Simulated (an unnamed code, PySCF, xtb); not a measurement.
Noncovalent pair: H2O (SMILES O) (first 3 atoms) with CHF3 (SMILES FC(F)F); geometry from B3LYP-D3(BJ)/def2-TZVP.
(charge 0, multiplicity 1):
```xyz
8

O      0.20833    -0.05705     0.03326
H      0.33080     0.77345    -0.43858
H      0.69397    -0.71782    -0.47160
F      0.61609     1.14121     3.66733
C      0.22459    -0.08913     3.28979
F     -0.89864    -0.39277     3.96173
F      1.17990    -0.96066     3.66009
H      0.06437    -0.12803     2.21327
```

Interaction energies are E(AB) − E(A) − E(B) at the monomers' geometry in the complex; basis-set methods are counterpoise corrected.

Frozen-core correlation.

Run with the unnamed code with Gaussian orbitals; PySCF for the dispersion terms; xtb for the GFN methods.

| level | interaction energy (kcal/mol) |
|---|---|
| GFN1-xTB | -4.42 |
| revPBE-D3(BJ)/def2-TZVPPD | -2.72 |
| B3LYP-D3(BJ)/def2-TZVPPD | -3.54 |
| PBE0/def2-TZVPPD | [?] |
| PBE0-D3(BJ)/def2-TZVPPD | [?] |
| BHLYP/def2-TZVPPD | -3.52 |
| B2PLYP/def2-TZVPPD | -3.14 |
| MP2/aug-cc-pVQZ | -3.46 |
| CCSD/aug-cc-pVDZ | -3.08 |

Complete the blanks.


- PBE0/def2-TZVPPD, interaction energy (kcal/mol): -3.22
- PBE0-D3(BJ)/def2-TZVPPD, interaction energy (kcal/mol): -3.64
